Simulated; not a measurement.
Reactions of C$_{2}$H$_{9}$AlOSi, SMILES `C[CH2][AlH][O][SiH3]`.

Isolated molecules relaxed with PBE0-D4/def2-TZVP; ΔE leaves out vibrations. CCSD(T)/CBS adds triple-zeta CCSD(T) − MP2 to the extrapolated MP2 energy (def2 sets, frozen cores). For Se outer-core shells are correlated without core-valence functions, which leaves a few kJ/mol of doubt a bond. Scalar relativity is left out up to krypton. One conformer a species, not always the lowest. Close contacts that the SMILES don't draw, and that count in the energies: Cl···Al 2.53 Å in `[AlH2][SiH2][SiH2]Cl`; Al···Cl 2.52 Å in `C[SiH](Cl)[SiH2][AlH2]`.

Question: Order these by ΔE at CCSD(T)/CBS, lowest first. (An estimate is asked.)
A. `C[CH2][AlH][O][SiH3]` + `CCSS` → `CCSSCC` + `[AlH2][O][SiH3]`
B. `C[CH2][AlH][O][SiH3]` + `[AlH2][SiH2][SiH2]Cl` → `C[SiH](Cl)[SiH2][AlH2]` + `[CH3][AlH][O][SiH3]`
C. `C[CH2][AlH][O][SiH3]` + `NCC(O)=S` → `C[CH2][AlH][CH2]N` + `OC(=S)O[SiH3]`
D. `C[CH2][AlH][O][SiH3]` + `[SiH3]O[SiH2][SiH3]` → `[SiH3][O][AlH][SiH3]` + `CC[SiH2]O[SiH3]`
E. `C[CH2][AlH][O][SiH3]` + `F[CH]([AlH2])[SiH3]` → `C[CH2][AlH][AlH2]` + `FC([SiH3])O[SiH3]`
F. `C[CH2][AlH][O][SiH3]` + `[OH][Al]([OH])[F]` → `[OH][Al]([F])[O][SiH3]` + `C[CH2][AlH][OH]`
G. `C[CH2][AlH][O][SiH3]` + `CCO` → `C[CH2][AlH2]` + `OCCO[SiH3]`
H. `C[CH2][AlH][O][SiH3]` + `C#C[SeH]` → `C#C[Se][SiH3]` + `C[CH2][AlH][OH]`

Answer: B (-0.71 eV), D (-0.21 eV), F (+0.03 eV), A (+0.22 eV), H (+0.46 eV), C (+1.96 eV), E (+2.25 eV), G (+2.59 eV).

Largest T1 diagnostic: 0.016, for `OC(=S)O[SiH3]`.

Wall-clock times of runs on species here (5 to 16 atoms): PBE0-D4/def2-TZVP relaxation (24 runs), 3.8 s to 3.1 min each on 2 to 4 threads, plus one NVIDIA H100 GPU for 2 of the runs; PBE0-D4/def2-TZVP vibrational analysis (17 runs), 22 s to 4.6 min each on 2 to 4 threads, plus one NVIDIA H100 GPU for one of the runs. They ran on various AMD EPYC, Arm Neoverse and Intel Xeon processors (where recorded). Some hosts and some GPUs were shared, so the times are rough. The program was a development build.
